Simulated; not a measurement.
Results of a calculation; reference values are marked as such.
Correlation energies from several functionals, in hartree. Species: Ar [Ar]; La3+ [Xe]; Be2+ [He]; No [Rn] 5f14 7s2; Ce10+ [Kr] 4d10 5s2. Level of theory: non-relativistic Kohn-Sham, PBE, spin-polarised, spherical densities, point nucleus (a radial shooting solver on a logarithmic mesh with Libxc functionals). Every spin shell is full or empty, so the densities are truly spherical. Functionals are evaluated on that one density, not self-consistently.

functional,Ar,La3+,Be2+,No,Ce10+
PW92,-1.4238,-5.3514,-0.15007,-10.973,-5.0391
PZ,-1.4218,-5.3522,-0.14934,-10.987,-5.0411
Chachiyo,-1.3980,-5.2848,-0.14683,-10.863,-4.9826
PBEsol,-0.81722,-3.3904,-0.058148,-7.3622,-3.1107
LYP,-0.75141,-2.8131,-0.049242,-5.6506,-2.5925
AM05,-1.2937,-4.9964,-0.13076,-10.394,-4.7069
TPSS,-0.70890,-3.0036,-0.046598,-6.6121,-2.7523
revTPSS,-0.72611,-3.0364,-0.049116,-6.6612,-2.7777
Tao-Mo,-0.65019,-2.9057,-0.031628,-6.4960,-2.6662

Run times: 5 timed runs behind this took 0.11 to 0.49 s of wall time each (median 0.3 s), on one thread (processor not recorded).
